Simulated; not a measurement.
The same ligand exchange along the group B, Ga, In.

Isolated molecules relaxed with PBE0-D4/def2-TZVP; ΔE leaves out vibrations. CCSD(T)/CBS is the MP2 limit (def2-TZVPP, def2-QZVPP) plus CCSD(T) − MP2 in def2-TZVPP, frozen cores. This one scheme is used for every species. Functionals use def2-TZVPP. B3LYP here is the variant with VWN-RPA as its local correlation; programs differ in this. def2 core potentials past Kr. For Ga, In outer-core shells are correlated without core-valence functions, which leaves a few kJ/mol of doubt a bond. Scalar relativity is left out up to krypton. Each species was taken in one conformer, which may not be the lowest.

| reaction | B3LYP-D4 (eV) | ωB97X-V (eV) | B2PLYP (eV) | r2SCAN-D4 (eV) | CCSD(T)/CBS(def2) (eV) |
| --- | --- | --- | --- | --- | --- |
| `COB(N)F` + NH₃ → `COB(N)N` + H–F | 0.69 | 0.69 | 0.71 | 0.70 | 0.62 |
| `C[O][Ga]([NH2])[F]` + NH₃ → `C[O][Ga]([NH2])[NH2]` + H–F | 0.63 | 0.65 | 0.66 | 0.66 | 0.51 |
| `C[O][In]([NH2])[F]` + NH₃ → `C[O][In]([NH2])[NH2]` + H–F | 0.65 | 0.66 | 0.65 | 0.68 | 0.54 |

Largest T1 diagnostic: 0.016, for `C[O][In]([NH2])[F]`.

Wall-clock times of runs on species here: PBE0-D4/def2-TZVP vibrational analysis (6 runs), 1.2 s to 8.5 min each. They ran on 2 to 4 threads of various AMD EPYC, Arm Neoverse and Intel Xeon processors (where recorded), plus one NVIDIA H100 GPU for one of the runs. Some shared hosts and GPUs; development build.
